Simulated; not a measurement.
`[BH2][InH][F]` + `S[CH2][GaH2]` → `[F][InH][SH]` + `B[CH2][GaH2]`  (redistribution)

Calculated with an electronic-structure code (gas phase, PBE0-D4/def2-TZVP geometries, no zero-point term in ΔE). CCSD(T)/CBS is the MP2 limit (def2-TZVPP, def2-QZVPP) plus CCSD(T) − MP2 in def2-TZVPP, frozen cores. Functionals use def2-TZVPP. def2 core potentials past Kr. For Ga, In outer-core shells are correlated without core-valence functions, which leaves a few kJ/mol of doubt a bond. Scalar relativity is left out up to krypton. Each species was taken in one conformer, which may not be the lowest. Close contacts that the SMILES don't draw, and that count in the energies: Ga···S 2.62 Å in `S[CH2][GaH2]`.

CCSD(T)/CBS gives -182.1 kJ/mol.

Question: Another level gave -179.6 kJ/mol. Which?
A. RPA@PBE/def2-TZVPP
B. B97M-V/def2-TZVPP
C. PBE0/def2-TZVPP
D. PBE/def2-TZVPP

Answer: D. PBE -179.6, PBE0 -184.5, B97M-V -190.6, RPA@PBE/def2-TZVPP -172.3 kJ/mol.

Question: What do rigid-rotor, harmonic-oscillator terms from PBE0-D4/def2-TZVP frequencies (298.15 K, 1 bar) make of the CCSD(T)/CBS value? (An estimate is asked.)

Answer: Computed: ΔZPE = +0.8 kJ/mol, ΔH = -180.5 kJ/mol, ΔS = 17 J/(mol·K), ΔG = -185.4 kJ/mol. Modes under 50 cm⁻¹ make the entropy rough.

Largest T1 diagnostic among the species: 0.016.

Leaving LDA and LC-ωPBE aside and taking each functional with its dispersion term where it has one, the values, not all of them listed here, spread over 15.0 kJ/mol, from BHLYP-D4 to revPBE-D4. At CCSD(T), def2-SVP lies −8.5 kJ/mol from the extrapolated value and def2-TZVPP +0.3 kJ/mol. From PBE to PBE0 (25 % exact exchange), in def2-TZVPP and without D4, ΔE moves by −4.9 kJ/mol.

CCSD(T)/CBS has its own doubt, a few kJ/mol and more with outer-core shells, so smaller differences from it don't rank the levels.

Wall times of runs on species here (5 to 9 atoms): revPBE-D4/def2-TZVPP single point (4 runs), 1.5 to 2.2 s each on 2 threads; PBE0-D4/def2-TZVPP single point (4 runs), 2.4 to 3.3 s each on 2 threads; CCSD(T)/def2-QZVPP single point, 14 s on one NVIDIA H100 GPU, with 2 threads; PBE0-D4/def2-TZVP vibrational analysis (4 runs), 53 to 93 s each on 2 threads. They ran on various AMD EPYC, Arm Neoverse and Intel Xeon processors. The hosts and some GPUs were shared with other jobs. The program was a development build.
